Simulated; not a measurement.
Program: an electronic-structure code.

Input file:

```yaml
crystal:
  periodic: [false, false, false]
  atoms:
    - { symbol: Si, position_ang: [-0.126008, -0.154884, -0.107914] }
    - { symbol: O, position_ang: [-0.11908, -0.776695, 1.479972] }
    - { symbol: C, position_ang: [-0.627175, 0.083614, 2.51205] }
    - { symbol: H, position_ang: [-1.748959, 0.350793, 2.41136] }
    - { symbol: H, position_ang: [-0.524214, -0.528184, 3.458376] }
    - { symbol: H, position_ang: [-0.066793, 1.081467, 2.60929] }
    - { symbol: O, position_ang: [1.508582, 0.089644, -0.56747] }
    - { symbol: C, position_ang: [2.219977, -1.199777, -0.455021] }
    - { symbol: H, position_ang: [1.890605, -1.968394, -1.192964] }
    - { symbol: H, position_ang: [3.283555, -1.068725, -0.587644] }
    - { symbol: H, position_ang: [2.143985, -1.711164, 0.526516] }
    - { symbol: O, position_ang: [-0.91981, 1.341798, -0.415645] }
    - { symbol: C, position_ang: [-2.34601, 1.080434, -0.574266] }
    - { symbol: H, position_ang: [-2.888542, 0.96703, 0.376569] }
    - { symbol: H, position_ang: [-2.820477, 1.934794, -1.08612] }
    - { symbol: H, position_ang: [-2.586947, 0.206743, -1.184782] }
    - { symbol: O, position_ang: [-0.758338, -1.395748, -1.104245] }
    - { symbol: C, position_ang: [-1.4488, -2.433787, -0.37447] }
    - { symbol: H, position_ang: [-0.816729, -2.929178, 0.430667] }
    - { symbol: H, position_ang: [-2.426843, -2.081995, 0.100926] }
    - { symbol: H, position_ang: [-1.682627, -3.207977, -1.156429] }
basis:
  gaussian: { orbitals: STO-3G }
hamiltonian:
  xc: pbe0
md:
  timestep: 0.5
  n_steps: 25
  ensemble: nve
  temperature: 200.0
  initial_velocities: maxwell_boltzmann
  seed: 49718
  temperature_schedule: [{ n_steps: 10, end_temperature: 100.0 }]
```

Command:

```bash
$ dft run input.yaml --threads 1 --pin off --max-ram 2048MiB --backend cpu --events-out ev --progress --plain --runs-dir out
```

Question: What happens when this is run?

Answer: The input was rejected before any iteration.

```
Error: invalid value for `md.temperature_schedule`: only applies to ensemble: nvt_langevin, nvt_nose_hoover or npt_langevin, whose set-point it moves — drop it or switch ensemble
```

Cost: the PBE0/STO-3G dynamics run behind this (21 atoms in its input) lasted 0.02 s of wall time on one thread of Arm Neoverse V2. The host was shared, and the program was a development build.
